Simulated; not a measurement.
Exchange energies: the exact (Fock) value of the Kohn-Sham orbitals and density-functional approximations, in hartree. Species: Ra [Rn] 7s2; Lr3+ [Rn] 5f14; Ca [Ar] 4s2; Zn29+ 1s1. All-electron calculation, non-relativistic Kohn-Sham, exchange-only PBE, spin-polarised, spherical densities, point nucleus. Program: a radial shooting solver on a logarithmic mesh with Libxc functionals. Every spin shell is full or empty, so the densities are truly spherical. Functionals are evaluated on that one density, not self-consistently.

functional        Ra      Lr3+        Ca     Zn29+
exact       -401.248  -519.278  -35.1658  -9.36863
LDA          -386.46   -501.83   -32.578   -8.0363
revPBE       -400.05   -518.05   -35.117   -9.3106
PW91         -401.27   -519.59   -35.148   -9.2013
B86b         -401.07   -519.29   -35.206   -9.2622
G96          -402.97   -521.89   -35.210   -9.3310
EV93         -398.92   -516.45   -35.484   -9.7159
APBE         -402.01   -520.41   -35.377   -9.3171
r2SCAN       -400.30   -518.15   -35.160   -9.3693

Cost: 4 timed runs behind this took 0.07 to 0.49 s of wall time each, on one thread (processor not recorded).
